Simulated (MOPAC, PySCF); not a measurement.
C2H7NO, SMILES `N(C)CO` (C–N–C–O torsion 171°, N–C–O–H torsion -49°), neutral singlet in the gas phase. 

Cartesian coordinates (Å):
```xyz
11

C     -1.3237     0.5776     0.0244
N      0.0444     0.4913     0.5161
C      0.7455    -0.7050     0.1043
O      2.1103    -0.6210     0.4453
H     -1.7859     1.4910     0.3985
H     -1.9607    -0.2719     0.3135
H     -1.3152     0.6310    -1.0663
H      0.0659     0.5616     1.5273
H      0.3848    -1.6242     0.5861
H      0.5995    -0.8114    -0.9789
H      2.4202     0.2407     0.1385
```
Charge 0, spin multiplicity 1.

All levels are single points at this geometry (B3LYP-D3(BJ)/def2-TZVP); Pople sets use spherical d functions. Orbital energies aren't observables, and empty levels follow the basis.

```
level                            HOMO (eV)  LUMO (eV)  gap (eV)  dipole (D)  vertical IE, Delta-SCF (eV)
-------------------------------  ---------  ---------  --------  ----------  ---------------------------
B3LYP-D3(BJ)/def2-TZVP in PySCF      -6.57       0.85      7.43        1.69                         9.17
PBE-D3(BJ)/def2-TZVP in PySCF        -5.34       0.40      5.74        1.61                         8.87
M06-2X/6-31G* in PySCF               -7.96       3.62     11.58        1.69                            –
SVWN5/6-31G* in PySCF                -5.00       1.59      6.59        1.61                            –
HF/6-31G* in PySCF                  -10.31       6.26     16.56        1.86                         8.07
AM1 in MOPAC                         -9.86       3.03     12.88        1.78                            –
```
